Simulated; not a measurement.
Isolated molecules relaxed with PBE0-D4/def2-TZVP; ΔE leaves out vibrations. CCSD(T)/CBS adds triple-zeta CCSD(T) − MP2 to the extrapolated MP2 energy (def2 sets, frozen cores). This one scheme is used for every species. DFT in def2-TZVPP. HSE06 is defined as in plane-wave codes. Open shells (•) are unrestricted, without spin–orbit coupling. One conformer a species, not always the lowest.

`COB(N)S` → `CO[B]N`• + `[SH]`•  (homolysis of the B–S bond)

```
          level  ΔE (kJ/mol)
        BLYP-D4        420.6
         B97M-V        448.8
     r2SCAN0-D4        423.6
       HSE06-D4        436.9
           PBE0        429.0
        r2SCAN0        420.9
CCSD/def2-TZVPP        422.1
 CCSD/CBS(def2)        434.4
```

Q: What does CCSD(T)/CBS give? (Best estimate.)

A: Computed: +446.1 kJ/mol. The listed levels differ from it by -25.5, 2.7, -22.5, -9.2, -17.1, -25.2, -24.0, -11.7 kJ/mol.

Largest T1 diagnostic among the species: 0.014.

The D4 term adds +15.0 kJ/mol with B3LYP and +8.0 kJ/mol with PBE0; it sums over pairs of atoms, weighted by their polarisabilities, and B3LYP, whose exchange is more repulsive, gets the larger term. From r2SCAN to r2SCAN0 (25 % exact exchange), in def2-TZVPP and without D4, ΔE moves by −3.7 kJ/mol: exact exchange takes away binding that semilocal exchange gives to molecules. In def2-TZVPP, CCSD(T) changes the Hartree–Fock value by +118.1 kJ/mol (the triples alone add +11.6 kJ/mol) and MP2 changes it by +135.0 kJ/mol; breaking electron pairs costs correlation energy, which Hartree–Fock lacks.

B3LYP here is the variant with VWN-RPA as its local correlation; programs differ in this.

CCSD(T)/CBS has its own doubt, a few kJ/mol and more with outer-core shells, so smaller differences from it don't rank the levels.

Wall-clock times of runs on species here (2 to 11 atoms): BLYP-D4/def2-TZVPP single point (3 runs), 0.81 to 2.9 s each on 2 to 4 threads; r2SCAN0-D4/def2-TZVPP single point (3 runs), 1 to 8 s each on 2 to 4 threads; CCSD(T)/def2-TZVPP single point (3 runs), 1.4 s to 2.5 min each on 2 to 4 threads, plus one NVIDIA H100 GPU for one of the runs; PBE0-D4/def2-TZVP vibrational analysis (3 runs), 3.9 s to 4.1 min each on 2 to 4 threads. They ran on AMD EPYC 7R13 or Arm Neoverse V1. The hosts and some GPUs were shared, and the program was a development build.
